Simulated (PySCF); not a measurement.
**C2H4F4Si2: core ionisation energies**

Compound: cyclo-(F2SiCH2)2, C2H4F4Si2.
Geometry (PBE0-D3(BJ)/def2-SVP, Å), atoms numbered from 1 in this order:
```
atom  x, y, z in Å
Si1   -1.2535   -0.1923   -0.1476
F2    -2.4215    0.8892    0.1121
F3    -1.9712   -1.5521   -0.6358
C4    -0.0851   -0.4217    1.3010
Si5    1.2731    0.1784    0.1559
F6     2.4363   -0.9079   -0.1080
F7     1.9987    1.5335    0.6454
C8     0.1040    0.4109   -1.2918
H9     0.0236   -1.4593    1.6539
H10   -0.2849    0.2236    2.1708
H11    0.3041   -0.2340   -2.1620
H12   -0.0082    1.4488   -1.6429
```

Computed with delta-SCF UKS SCAN, pcX-2 on the ionised atom, pcseg-1 elsewhere, spin-free X2C (PySCF). These are vertical core ionisation energies against the vacuum level, from separate self-consistent calculations with and without the core hole.

Question: Give the core binding energies atom by atom.

Answer: 
| atom(s) | environment | level | binding energy (eV) | 2p1/2 (eV) | count |
| --- | --- | --- | --- | --- | --- |
| Si1/Si5 | silicon bonded to 2 C and 2 F | Si 2p3/2 | 109.06 | 109.69 | 2 |
| C4/C8 | carbon bonded to 2 Si and 2 H | C 1s | 290.71 | – | 2 |
| F2/F3/F6/F7 | fluorine bonded to Si | F 1s | 692.94 | – | 4 |
| Si1/Si5 | silicon bonded to 2 C and 2 F | Si 1s | 1849.27 | – | 2 |

Question: Which effective nuclear charge Zeff reproduces each element's mean 1s value in the hydrogen-like formula E = 13.606 eV × Zeff²?

Answer: C (Z = 6): mean 290.7 eV, Zeff = 4.62, Z − Zeff = 1.38; F (Z = 9): mean 692.9 eV, Zeff = 7.14, Z − Zeff = 1.86; Si (Z = 14): mean 1849.3 eV, Zeff = 11.66, Z − Zeff = 2.34. Means run over the listed sites, weighted by atom count.

Question: Give the binding energy of F 1s of F2 (atom 2)/F3/F6/F7 in hartree and in kJ/mol.

Answer: 692.94 eV = 25.4651 Eh = 66859 kJ/mol.

The first atom of each set that the bonding makes equivalent was ionised and stands for the set. Spin–orbit coupling isn't in the SCF: each 2p doublet comes from a relaxed spin-free hole plus a matrix of the shell (mean-field spin–orbit coupling and the ground-state 2p splitting), with 2p3/2 averaged over its two sublevels. 2p1/2 minus 2p3/2 (ligand field included): Si 0.63 eV. Geometry: PBE0-D3(BJ)/def2-SVP, one conformer, isolated molecule.

Time: 35 s of wall time; peak memory 0.63 GiB. Hardware: one thread, AMD EPYC 7R43 (x86_64) (shared host).
